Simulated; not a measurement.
Species: Ar2.5+. Configuration: [Ne] 3s2 3p(up 1.75, down 1.75) (fractional occupations, a model configuration).

Calculated with a radial shooting solver on a logarithmic mesh with Libxc functionals: scalar-relativistic Kohn-Sham, BLYP, spin-polarised, spherical densities, finite nucleus; Fermi nuclear charge, rms radius 3.4274 fm.

Energy parts (eV):
total: -14342.853
kinetic: 14420.284
electron-nucleus: -33653.652
Hartree: 5704.196
exchange-correlation: -813.681

Orbitals (lengths in bohr, moments of r in powers of bohr; <r^-3> diverges for s and p1/2; r(max) is where P^2 peaks; r(90%) holds 90 % of the orbital's charge):
| orbital | occ. | eigenvalue (eV) | r(max) | <r^-3> | <r^4> | r(90%) |
|---|---|---|---|---|---|---|
| 1s | 2 | -3162.079 | 0.05606 | - | 0.0002521 | 0.153 |
| 2s | 2 | -335.7248 | 0.3384 | - | 0.07395 | 0.646 |
| 2p | 6 | -268.9792 | 0.2802 | 127.4 | 0.06516 | 0.623 |
| 3s | 2 | -57.7443 | 1.138 | - | 6.183 | 1.95 |
| 3p | 3.5 | -42.3942 | 1.210 | 13.59 | 9.663 | 2.19 |

The highest occupied level is 3p at -42.394 eV. The density falls to 0.001 e/bohr^3 at r = 3.09 bohr. Summed over all electrons, <r^2> = 13.80 bohr^2, which gives a Langevin (diamagnetic) susceptibility term of -10.9 x 10^-6 cm^3/mol. The electron density at the nucleus is 4362 e/bohr^3 (large components only).

Cost: the calculation behind this took 0.19 s (wall time) on one thread (processor not recorded).
